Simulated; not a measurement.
Reaction (ligand exchange at a B–Cl bond): `CCB(N)Cl` + NH₃ → `CCB(N)N` + HCl

Gas-phase electronic energies from the program, PBE0-D4/def2-TZVP geometries. CCSD(T)/CBS is the MP2 limit (def2-TZVPP, def2-QZVPP) plus CCSD(T) − MP2 in def2-TZVPP, frozen cores. This one scheme is used for every species. Functionals use def2-TZVPP. B3LYP here is the variant with VWN-RPA as its local correlation; programs differ in this. One conformer a species, not always the lowest.

```csv
level,ΔE (kcal/mol)
B3LYP-D4,2.0
BHLYP-D4,1.9
```

(1) What does CCSD(T)/CBS give? (An estimate is asked.)

Largest T1 diagnostic among the species: 0.010.

## Answers

(1) Computed: +2.7 kcal/mol. The listed levels differ from it by -0.7, -0.8 kcal/mol.

Leaving LDA and LC-ωPBE aside and taking each functional with its dispersion term where it has one, the values, not all of them listed here, spread over 2.7 kcal/mol, from CAM-B3LYP-D4 to B97M-V. LDA lies −1.9 kcal/mol from PBE without D4.

CCSD(T)/CBS has its own doubt, a few kJ/mol and more with outer-core shells, so smaller differences from it don't rank the levels.

Wall-clock times of runs on species here (2 to 14 atoms): PBE0-D4/def2-TZVPP single point (4 runs), 0.2 to 2.2 s each; PBE0-D4/def2-TZVP vibrational analysis (4 runs), 1.5 s to 2.2 min each. They ran on 2 to 4 threads of AMD EPYC 7R13 or AMD EPYC 9R45 (where recorded). Some hosts were shared, and the program was a development build.
